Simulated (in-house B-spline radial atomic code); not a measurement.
Atomic self-consistent-field run: Pa⁶⁺ (with a hole in an inner shell). Level of theory: Dirac-Hartree-Fock, average of the jj configuration, Fermi nucleus of rms radius 5.69952 fm; calculated with a radial B-spline atomic code at the basis-set limit.

In the input, a minus or plus after the letter marks the j = l - 1/2 or j = l + 1/2 subshell.

Command:
```bash
python run_scf.py task.json out
```
Settings (nuclear radius in fm, mass in u):
```
Z                91
configuration    1s2 2s2 2p6 3s2 3p-2 3p+3 3d10 4s2 4p6 4d-3 4d+6 4f14 5s2 5p6 5d10 5f1 6s2 6p6
hamiltonian      dirac
method           hf
spin_polarised   False
nucleus          fermi
rms_radius       5.69952
atomic_mass      231.03588
speed_of_light   137.035999084
```

Output (hartree, bohr):
```
 radial grid: 68 intervals, B-splines of order 8, outer radius 28.6567 bohr

 iter        energy (Eh)    residual
    1      -27066.824301    1.55e+00
    2      -27081.102449    4.99e-01
    3      -27084.813047    1.16e-01
    4      -27085.052759    4.06e-02
    5      -27085.075786    1.44e-02
    6      -27085.078661    5.57e-03
    7      -27085.078884    4.37e-04
    8      -27085.078887    3.91e-05
    9      -27085.078887    1.18e-06
   10      -27085.078887    1.18e-07

 total energy                    -27085.07889
 kinetic                           32951.2432
 electron-nucleus                 -69357.2350
 electron-electron                  9320.9128

 first-order corrections (not in the total)
   Gaunt                            39.8675
   retardation                      -4.1815
   frequency dependence             -0.9121
   self-energy                      32.2832
   Uehling                          -7.9345
   Wichmann-Kroll                    0.4170
   recoil                            0.0371

 orbital      occ     eigenvalue          <r>       <r^2>       <1/r>       <r^4>       r_max    small
 1s1/2      2.000     -4176.5780    0.0138777 0.000270126     120.099 2.07937e-07    0.008291  1.24e-01
 2s1/2      2.000      -789.8921    0.0574452  0.00398032     30.3194 2.82935e-05     0.04934  2.92e-02
 2p1/2      2.000      -760.8997    0.0466379  0.00275478     30.2358 1.63048e-05     0.03536  2.93e-02
 2p3/2      4.000      -627.1974    0.0567247  0.00392311     22.4907 3.03266e-05     0.04414  2.49e-02
 3s1/2      2.000      -205.8039     0.149061   0.0255881     11.0873 0.000995125      0.1389  1.01e-02
 3p1/2      2.000      -193.0272     0.140183   0.0230326     10.9864 0.000846899      0.1287  1.00e-02
 3p3/2      3.000      -161.9232     0.158685   0.0293266     8.92624  0.00136421      0.1462  8.71e-03
 3d3/2      4.000      -141.1916     0.136669   0.0219222     8.82483 0.000848662      0.1125  8.60e-03
 3d5/2      6.000      -134.7419     0.141783   0.0234605     8.41863 0.000957213       0.117  8.29e-03
 4s1/2      2.000       -57.0009      0.32255    0.117501     4.77441   0.0197343      0.3082  3.67e-03
 4p1/2      2.000       -50.9019     0.320804    0.117159     4.66804   0.0200688      0.3041  3.58e-03
 4p3/2      4.000       -42.6910      0.35437    0.142848      4.0132   0.0297644      0.3371  3.17e-03
 4d3/2      3.000       -33.1794     0.352629    0.143569     3.79899   0.0321566      0.3247  2.90e-03
 4d5/2      6.000       -31.6278        0.361    0.149845     3.66523   0.0343786      0.3337  2.80e-03
 4f5/2      6.000       -18.9464     0.347585     0.14096     3.41014   0.0350032      0.2824  2.46e-03
 4f7/2      8.000       -18.6327     0.352837    0.145028     3.35169   0.0368808      0.2871  2.41e-03
 5s1/2      2.000       -15.5512     0.669479    0.500144     2.12204    0.348486      0.6373  1.18e-03
 5p1/2      2.000       -13.0926     0.694688     0.54084     2.01829    0.414622      0.6546  1.09e-03
 5p3/2      4.000       -11.0595      0.76407    0.653925     1.77801    0.605936      0.7194  9.47e-04
 5d3/2      4.000        -7.2630     0.843901    0.807654     1.58517    0.971763      0.7735  7.87e-04
 5d5/2      6.000        -6.9570     0.868953    0.853855     1.51595     1.08154       0.793  7.26e-04
 5f5/2      0.429        -3.0979       1.1395     1.50708     1.12776     3.79443      0.9564  4.27e-04
 5f7/2      0.571        -3.0561      1.15553      1.5493     1.11003     4.00761      0.9695  4.16e-04
 6s1/2      2.000        -4.6309      1.40866     2.20256    0.945321     6.72044       1.323  3.22e-04
 6p1/2      2.000        -3.7499      1.51589     2.55632    0.872369     9.13972       1.413  2.83e-04
 6p3/2      4.000        -3.3043      1.66702     3.08599     0.77725     13.2462       1.556  2.38e-04
```

Time taken, with all properties: 1.7 s on 1 thread of Arm Neoverse V1 (shared host).

For the Dirac Hamiltonian the kinetic term is c α·p + (β - 1)c².
